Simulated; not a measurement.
`C[S][Al]([OH])[SiH3]` + CH₄ → `[CH3][Al]([OH])[SiH3]` + CH₃SH  (formal exchange of groups at the Al–S bond)

Isolated molecules relaxed with PBE0-D4/def2-TZVP; ΔE leaves out vibrations. CCSD(T)/CBS adds triple-zeta CCSD(T) − MP2 to the extrapolated MP2 energy (def2 sets, frozen cores). This one scheme is used for every species. Functionals use def2-TZVPP. B3LYP here is the variant with VWN-RPA as its local correlation; programs differ in this. Each species was taken in one conformer, which may not be the lowest.

```json
{"level": "PBE-D4", "ΔE (kJ/mol)": "115.8", "difference from CCSD(T)/CBS": "-1.9"}
{"level": "r2SCAN-D4", "ΔE (kJ/mol)": "119.1", "difference from CCSD(T)/CBS": "1.4"}
{"level": "PBE0-D4", "ΔE (kJ/mol)": "117.4", "difference from CCSD(T)/CBS": "-0.3"}
{"level": "B3LYP-D4", "ΔE (kJ/mol)": "117.4", "difference from CCSD(T)/CBS": "-0.3"}
{"level": "ωB97X-V", "ΔE (kJ/mol)": "114.0", "difference from CCSD(T)/CBS": "-3.7"}
{"level": "ωB97M-V", "ΔE (kJ/mol)": "113.2", "difference from CCSD(T)/CBS": "-4.5"}
{"level": "B2PLYP", "ΔE (kJ/mol)": "114.5", "difference from CCSD(T)/CBS": "-3.2"}
{"level": "PBE", "ΔE (kJ/mol)": "111.3", "difference from CCSD(T)/CBS": "-6.4"}
{"level": "r2SCAN", "ΔE (kJ/mol)": "117.8", "difference from CCSD(T)/CBS": "0.1"}
{"level": "PBE0", "ΔE (kJ/mol)": "113.3", "difference from CCSD(T)/CBS": "-4.4"}
{"level": "B3LYP", "ΔE (kJ/mol)": "110.0", "difference from CCSD(T)/CBS": "-7.7"}
{"level": "HF/def2-TZVPP", "ΔE (kJ/mol)": "115.0", "difference from CCSD(T)/CBS": "-2.7"}
{"level": "MP2/def2-TZVPP", "ΔE (kJ/mol)": "120.4", "difference from CCSD(T)/CBS": "2.7"}
{"level": "SCS-MP2/def2-TZVPP", "ΔE (kJ/mol)": "117.2", "difference from CCSD(T)/CBS": "-0.5"}
{"level": "CCSD/def2-TZVPP", "ΔE (kJ/mol)": "113.4", "difference from CCSD(T)/CBS": "-4.3"}
{"level": "CCSD(T)/def2-TZVPP", "ΔE (kJ/mol)": "115.4", "difference from CCSD(T)/CBS": "-2.3"}
{"level": "HF/def2-QZVPP", "ΔE (kJ/mol)": "113.9", "difference from CCSD(T)/CBS": "-3.8"}
{"level": "MP2/def2-QZVPP", "ΔE (kJ/mol)": "121.3", "difference from CCSD(T)/CBS": "3.6"}
{"level": "SCS-MP2/def2-QZVPP", "ΔE (kJ/mol)": "118.2", "difference from CCSD(T)/CBS": "0.5"}
{"level": "HF/CBS(def2)", "ΔE (kJ/mol)": "113.8", "difference from CCSD(T)/CBS": "-3.9"}
{"level": "MP2/CBS(def2)", "ΔE (kJ/mol)": "122.7", "difference from CCSD(T)/CBS": "5.0"}
{"level": "CCSD/CBS(def2)", "ΔE (kJ/mol)": "115.6", "difference from CCSD(T)/CBS": "-2.1"}
{"level": "CCSD(T)/CBS", "ΔE (kJ/mol)": "117.7", "difference from CCSD(T)/CBS": "0"}
```

Largest T1 diagnostic among the species: 0.013.

The D4 term adds +7.3 kJ/mol with B3LYP and +4.2 kJ/mol with PBE0; it sums over pairs of atoms, weighted by their polarisabilities, and B3LYP, whose exchange is more repulsive, gets the larger term.

CCSD(T)/CBS has its own doubt, a few kJ/mol and more with outer-core shells, so smaller differences from it don't rank the levels.

Wall times of runs on species here (5 to 12 atoms): B97M-V/def2-TZVPP single point (3 runs), 0.9 to 7 s each; PBE0-D4/def2-TZVPP single point (4 runs), 0.25 to 3.9 s each; B3LYP-D4/def2-TZVPP single point (4 runs), 0.4 to 6 s each; PBE0-D4/def2-TZVP vibrational analysis (3 runs), 1.7 s to 2.7 min each; PBE0-D4/def2-TZVP relaxation (4 runs), 0.85 to 85 s each; CCSD(T)/def2-TZVPP single point (4 runs), 0.55 s to 4.5 min each. They ran on 2 to 4 threads of various Arm Neoverse and Intel Xeon processors (where recorded). Some hosts were shared with other jobs. The program was a development build.
